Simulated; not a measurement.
One change: `BOCF` becomes `BO[CH2][AlH2]`.

PBE0-D4/def2-TZVP geometries, multiplicity 1. Each molecule was computed in one conformer, which needn't be the lowest.

```json
{"property": "LUMO energy (PBE/def2-TZVPP) / eV", "`BOCF`": "-1.81"}
{"property": "LUMO energy (B3LYP/def2-TZVPP) / eV", "`BOCF`": "-1.05"}
{"property": "LUMO energy (ωB97M-V/def2-TZVPP) / eV", "`BOCF`": "1.10"}
{"property": "size of the dipole moment (ωB97M-V/def2-TZVPP) / D", "`BOCF`": "1.72"}
{"property": "HOMO–LUMO gap (B3LYP/def2-TZVPP) / eV", "`BOCF`": "7.84"}
{"property": "HOMO energy (B3LYP/def2-TZVPP) / eV", "`BOCF`": "-8.89"}
```

Give the same properties after the change, and the shifts. (An estimate is asked.)

The program gave:
| property | `BO[CH2][AlH2]` | shift |
| --- | --- | --- |
| LUMO energy (PBE/def2-TZVPP) / eV | -2.44 | -0.63 |
| LUMO energy (B3LYP/def2-TZVPP) / eV | -1.87 | -0.82 |
| LUMO energy (ωB97M-V/def2-TZVPP) / eV | -0.06 | -1.16 |
| size of the dipole moment (ωB97M-V/def2-TZVPP) / D | 1.56 | -0.16 |
| HOMO–LUMO gap (B3LYP/def2-TZVPP) / eV | 5.66 | -2.18 |
| HOMO energy (B3LYP/def2-TZVPP) / eV | -7.53 | 1.36 |

With PBE0 the HOMO rises by 1.35 eV and the LUMO falls by 0.85 eV, so the gap narrows by about 2.20 eV. PBE moves the HOMO by 1.05 eV and ωB97M-V by 1.47 eV. The zero-point energy changes by 22.7 kJ/mol with +6 modes. Dipoles are sizes alone; their direction can turn.

B3LYP here is the variant with VWN-RPA as its local correlation; programs differ in this.

Positive LUMOs are unbound, so they and the gaps depend on the basis.

Wall times of runs on species here (8 to 10 atoms): PBE0-D4/def2-TZVPP single point (2 runs), 2.1 to 4 s each; B97M-V/def2-TZVPP single point (2 runs), 7.5 to 9 s each; wB97M-V/def2-TZVPP single point (2 runs), 8 to 15 s each; PBE0-D4/def2-TZVP relaxation (2 runs), 27 to 45 s each; PBE0-D4/def2-TZVP vibrational analysis (2 runs), 76 s to 2.4 min each. They ran on 2 threads of Arm Neoverse V1 or Intel Xeon Platinum 8259CL. The hosts were shared with other jobs. The program was a development build.
